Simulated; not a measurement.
A set of 12 reactions (ligand exchange), with CCSD(T)/CBS values in kJ/mol:

| reaction | ΔE |
| --- | --- |
| `C/C=[N]\[GeH3]` + H₂Se → `[GeH3][SeH]` + `CC=N` | -63.8 |
| `[CH3][Zn][O]C=N` + `S[Si](Cl)(Cl)Cl` → `[CH3][Zn][S][Si](Cl)(Cl)Cl` + `N=CO` | -82.9 |
| `C[CH2][AlH][CH3]` + `O[SiH3]` → `[CH3][AlH][O][SiH3]` + `CC` | -184.8 |
| `[CH3][Ga]([F])[F]` + H₂S → `[CH3][Ga]([F])[SH]` + H–F | -7.5 |
| `[CH3][AlH][SiH2]C` + `CCO` → `CCO[SiH2]C` + `[CH3][AlH2]` | -95.3 |
| `[F][SnH2][CH2]Cl` + `[AsH3]` → `[F][SnH2][AsH2]` + `CCl` | -79.5 |
| `[SiH3][NH][SbH2]` + HI → `[SbH2][I]` + `N[SiH3]` | -101.0 |
| `O[SiH](O)S[SiH3]` + `[SiH3]C[SeH]` → `[SiH3]C[Se][SiH3]` + `O[SiH](O)S` | 5.2 |
| `[CH3][Ga]([F])[SiH3]` + `CC[SiH2]O` → `CC[SiH2]O[SiH3]` + `[CH3][GaH][F]` | -85.0 |
| `[NH2][Hf]([F])([Cl])[Cl]` + `CC(C)N` → `CC(C)[NH][Hf]([F])([Cl])[Cl]` + NH₃ | -11.6 |
| `C#CSB[SiH2]C` + NH₃ → `C[SiH2]BN` + `C#CS` | -66.5 |
| `FC([SiH3])[SiH2][SiH3]` + `[OH][Ga]([Cl])[Cl]` → `[SiH3][O][Ga]([Cl])[Cl]` + `FC[SiH2][SiH3]` | -109.9 |

Isolated molecules relaxed with PBE0-D4/def2-TZVP; ΔE leaves out vibrations. CCSD(T)/CBS is the MP2 limit (def2-TZVPP, def2-QZVPP) plus CCSD(T) − MP2 in def2-TZVPP, frozen cores. This one scheme is used for every species. Functionals use def2-TZVPP. B3LYP here is the variant with VWN-RPA as its local correlation; programs differ in this. def2 core potentials past Kr. For As, Ga, Ge, Hf, I, Sb, Se, Sn outer-core shells are correlated without core-valence functions, which leaves a few kJ/mol of doubt a bond. Scalar relativity is left out up to krypton. One conformer a species, not always the lowest. Close contacts that the SMILES don't draw, and that count in the energies: Cl···Zn 2.90 Å in `[CH3][Zn][S][Si](Cl)(Cl)Cl`.

Problem. Give the mean, mean absolute and largest difference (level minus CCSD(T)/CBS, kJ/mol) for: PBE-D4, PBE0-D4, B3LYP-D4, ωB97X-V, ωB97M-V, B2PLYP, r2SCAN, PBE0, B3LYP, MP2/def2-TZVPP, CCSD/def2-TZVPP, CCSD(T)/def2-TZVPP, SCS-MP2/def2-QZVPP, MP2/CBS(def2). (Best estimate.)

Solution. The program gave:
```csv
level,mean,mean absolute,largest
PBE-D4,7.8,9.6,23.8
PBE0-D4,3.4,7.4,16.9
B3LYP-D4,-1.1,4.4,-18.7
ωB97X-V,1.7,3.7,12.7
ωB97M-V,0.4,3.5,8.6
B2PLYP,-0.8,6.0,-17.2
r2SCAN,2.5,4.6,8.4
PBE0,3.4,7.6,18.6
B3LYP,-1.3,9.4,-35.1
MP2/def2-TZVPP,1.1,5.9,23.7
CCSD/def2-TZVPP,-0.1,6.0,-19.7
CCSD(T)/def2-TZVPP,2.2,3.8,12.9
SCS-MP2/def2-QZVPP,-1.5,5.2,-12.8
MP2/CBS(def2),-1.1,5.7,26.9
```

The largest T1 diagnostic in the set is 0.016, for `[CH3][Zn][O]C=N` (customary mark 0.02).

CCSD(T)/CBS is a level of theory with its own doubt, and the functionals carry their triple-zeta basis error, so these figures describe this set and don't rank the functionals.

Wall-clock times of runs on species here (2 to 16 atoms): PBE-D4/def2-TZVPP single point (47 runs), 0.2 to 7 s each on 2 to 4 threads, plus one NVIDIA H100 GPU for 5 of the runs; wB97X-V/def2-TZVPP single point (47 runs), 0.4 to 17 s each on 2 to 4 threads, plus one NVIDIA H100 GPU for 5 of the runs; PBE0-D4/def2-TZVP relaxation (47 runs), 0.6 s to 2.1 min each on 2 to 4 threads, plus one NVIDIA H100 GPU for 5 of the runs; PBE0-D4/def2-TZVP vibrational analysis (41 runs), 1.2 s to 4.9 min each on 2 to 4 threads, plus one NVIDIA H100 GPU for 2 of the runs. They ran on various AMD EPYC, Arm Neoverse and Intel Xeon processors (where recorded). Some hosts and some GPUs were shared, so the times are rough. The program was a development build.
